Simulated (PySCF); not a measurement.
Vertical excitations of a molecule C4H10N, multiplicity 2 from TDA-PBE/def2-SVPD (PySCF), as energy in eV (oscillator strength): 2.15 (0.000), 4.73 (0.026), 4.81 (0.000), 5.30 (0.002), 5.30 (0.000), 5.59 (0.010), 5.77 (0.001), 5.89 (0.003), 6.08 (0.000), 6.30 (0.039). Geometry optimised at TPSSh-D3(BJ)/def2-SVP. The values are those of a single conformer.

### Question
Which structure fits?
A. [CH2]C(C)(C)N
B. C[CH]NCC
C. CC(C)(C)[NH]
D. CC[N]CC

### Answer
D, CC[N]CC
